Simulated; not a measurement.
Reactions of `FC(F)[O][GeH3]`.

Computed with an electronic-structure code on PBE0-D4/def2-TZVP structures; ΔE is electronic, products minus reactants. CBS: MP2 limit from def2 TZ/QZ plus the TZ coupled-cluster correction, frozen cores. This one scheme is used for every species. Functionals use def2-TZVPP. No spin–orbit coupling; open shells (•) take unrestricted orbitals. For Br, Ga, Ge outer-core shells are correlated without core-valence functions, which leaves a few kJ/mol of doubt a bond. Scalar relativity is left out up to krypton. Each species was taken in one conformer, which may not be the lowest. Close contacts that the SMILES don't draw, and that count in the energies: Ga···F 2.23 Å in `FC(F)[O][GaH2]`.

```csv
reaction,ωB97X-V (kJ/mol)
`FC(F)[O][GeH3]` → `[GeH3]`• + `[O]C(F)F`•,435
`FC(F)[O][GeH3]` + HBr → `[GeH3][Br]` + `OC(F)F`,-50
`FC(F)[O][GeH3]` → `C[O][GeH]([F])[F]`,-195
`FC(F)[O][GeH3]` + `N=C=O` → `O=C=[N][GeH3]` + `OC(F)F`,-11
`FC(F)[O][GeH3]` + `OC(F)CF` → `FCC(F)OC(F)F` + `[OH][GeH3]`,27
`FC(F)[O][GeH3]` + `[OH][GaH2]` → `FC(F)[O][GaH2]` + `[OH][GeH3]`,3
`FC(F)[O][GeH3]` + `OC#CCO` → `OC#[C][GeH3]` + `OCOC(F)F`,33
`FC(F)[O][GeH3]` + `CCCBr` → `[GeH3][CH2]CBr` + `COC(F)F`,100
`FC(F)[O][GeH3]` → `F[C]F` + `[OH][GeH3]`,276
`FC(F)[O][GeH3]` + `B[NH][GaH2]` → `B[NH][GeH3]` + `FC(F)[O][GaH2]`,-5
```

Task: Give the CCSD(T)/CBS values in the same order. (An estimate is asked.)

Result: the program gave: 449, -51, -210, -14, 25, 4, 31, 97, 265, -3 kJ/mol.

Largest T1 diagnostic: 0.018, for `N=C=O`.

Wall times of runs on species here (2 to 12 atoms): PBE0-D4/def2-TZVPP single point (23 runs), 0.4 to 7 s each on 2 to 4 threads, plus one NVIDIA H100 GPU for one of the runs; PBE0-D4/def2-TZVP vibrational analysis (21 runs), 3.5 s to 3.4 min each on 2 to 4 threads, plus one NVIDIA H100 GPU for one of the runs. They ran on various AMD EPYC, Arm Neoverse and Intel Xeon processors (where recorded). Some hosts and some GPUs were shared, so the times are rough. The program was a development build.
